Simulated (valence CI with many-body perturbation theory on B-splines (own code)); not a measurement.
## Rn47+ in brief

Calculated by valence CI with perturbative core correlation (CI+MBPT): three valence electrons over a frozen Dirac-Fock core [Kr], a basis of 7 s, 7 p, 8 d, 6 f, 4 g, 1 h functions for each j, with the one-electron correlation potential Σ1, the two-electron term Σ2, the three-electron term Σ3, Breit, model QED; selected CI, second order for the rest, scaled by the run's own slope (own B-spline code, finite nucleus).

No measured spectrum was set against this ion. As an estimate, large intervals hold to a few tenths of a per cent, small ones and those within an open d or f shell to about a per cent. The list stops below the first excitations out of the core.

Levels are named by their leading jj configuration (3d3/2^4 stands for four electrons in 3d with j = 3/2), which in mixed levels can hold well under half, so a name can repeat and another be missing.

Rates and lifetimes use the calculated energies. Strong lines usually hold to 10 to 20 %, long lifetimes can be off by a factor of two.

(1) What is the ground level?

(2) What is the ionisation energy?

(3) How well does LS coupling describe the low levels?

(4) Name the longest-lived excited levels whose lifetime is computed, and their main decay.

Answers

(1) (4d3/2^3) J=3/2, composition 43 % 4d³ ⁴F + 40 % 4d³ ²D + 12 % 4d³ ²P, g = 0.735.

(2) 2536.1 eV; NIST lists 2535 ± 4 eV (theoretical).

(3) Among the lowest 19 levels the leading LS term, summed over configurations, holds 57 % on average. For single configurations the figures are 57 % in LS and 99 % in jj coupling. Terms mix most in the J = 3/2 level at 39.87 eV, where the leading one holds 38 %.

(4) (4d3/2^2 4d5/2) J=9/2 at 42.31 eV lives 3820 s, mostly by E2 to (4d3/2^2 4d5/2) J=5/2.

Timing: the calculation behind this needed 33 s (wall time) on one thread of Intel Xeon at 2.3 GHz. The host was shared with other jobs, which can slow a run.
